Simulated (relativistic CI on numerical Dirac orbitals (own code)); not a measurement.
## One change at a time: Cn⁵²⁺

Base calculation: Dirac-Coulomb-Breit CI, separate exchange-only KLI orbitals for each configuration, model QED, unscaled Slater integrals.

Configuration list (outside the closed core [Ar] 3d10 4s2): 4p6 4d10 4f14, 4p6 4d10 4f13 5s, 4p6 4d10 4f12 5s2, 4p6 4d10 4f13 5p, 4p6 4d10 4f12 5s 5p, 4p6 4d9 4f14 5s, 4p6 4d10 4f13 5d, 4p6 4d9 4f13 5s2, 4p6 4d10 4f12 5s 5d, 4p6 4d10 4f12 5p2, 4p6 4d10 4f13 5f, 4p6 4d9 4f13 5s 5p, 4p6 4d9 4f14 5p, 4p6 4d10 4f12 5p 5d, 4p6 4d10 4f13 6s, 4p6 4d8 4f14 5s2, 4p6 4d10 4f13 5g, 4p6 4d9 4f13 5s 5d, 4p6 4d9 4f13 5p2, 4p6 4d10 4f12 5d2, 4p5 4d10 4f13 5s2, 4p6 4d9 4f14 5d, 4p6 4d10 4f13 6p, 4p5 4d10 4f14 5s, 4p6 4d8 4f14 5s 5p, 4p6 4d9 4f13 5p 5d, 4p6 4d10 4f13 6d, 4p5 4d10 4f13 5s 5p, 4p6 4d9 4f14 5f, 4p6 4d10 4f13 6f, 4p6 4d8 4f14 5s 5d, 4p6 4d8 4f14 5p2, 4p6 4d9 4f13 5d2, 4p6 4d10 4f13 7s, 4p5 4d9 4f14 5s2, 4p6 4d9 4f14 6s. Levels of other configurations are missing.

Variants: (1) Breit term removed; (2) one mean potential for all configurations. Shifts of the energy above 4p6 4d10 4f14 1S_0, in eV, for the lowest level and the first level of each name with at least 55 % of one term (blank where a level changes its place among those of its configuration and J or its character, or is not in the variant):

```tsv
Level	Base	Δ(1)	Δ(2)
4p6 4d10 4f14 1S_0	0.000	0.000	0.000
4p6 4d10 4f13 5s 3F°_4	404.542	-2.094	-0.885
4p6 4d10 4f13 5s 3F°_2	442.405	-1.225	-0.884
4p6 4d10 4f13 5p 3D_3	518.765	-4.234	-0.947
4p6 4d10 4f13 5p 3G_3	556.738	-3.161	-0.936
4p6 4d10 4f13 5p 3G_5	802.972	-1.310	-0.907
4p6 4d10 4f13 5p 3F_4	807.596	-1.382	-0.902
4p6 4d10 4f12 5s2 3H_6	821.734	-4.468	-0.313
4p6 4d10 4f12 5s2 3F_4	823.769	-4.858	-0.332
4p6 4d10 4f13 5p 3D_1	838.542	-0.532	-0.896
4p6 4d10 4f12 5s2 3H_5	858.619	-3.617	-0.127
4p6 4d10 4f12 5s2 3F_3	862.082	-3.987	-0.148
4p6 4d10 4f12 5s2 3P_2	869.356	-4.061	-0.186
4p6 4d10 4f12 5s2 1I_6	870.827	-3.235	-0.194
4p6 4d10 4f12 5s2 3P_1	874.297	-4.476	-0.218
4p6 4d10 4f12 5s2 3H_4	897.907	-2.677	+0.050
4p6 4d9 4f14 5s 3D_3	933.841	-0.096	-1.160
4p6 4d9 4f14 5s 1D_2	936.253	-0.128	-1.156
4p6 4d10 4f12 5s 5p 3P°_0	947.444	-7.553	-0.598
```

At this charge energies of transitions that change n are usually good to better than 1 %, and those within a shell (Δn = 0) to a few per cent.

Ionisation energy from the two ground configurations alone: base 3039.47 eV; Breit term removed 3040.69 eV.

LS names give the leading component of a level, which can be under half, so a name can repeat, a term be missing and a line seem to break the LS rules.

Cost: 3 timed runs behind this took 4.6 to 6.6 s of wall time each, on one thread (processor not recorded).
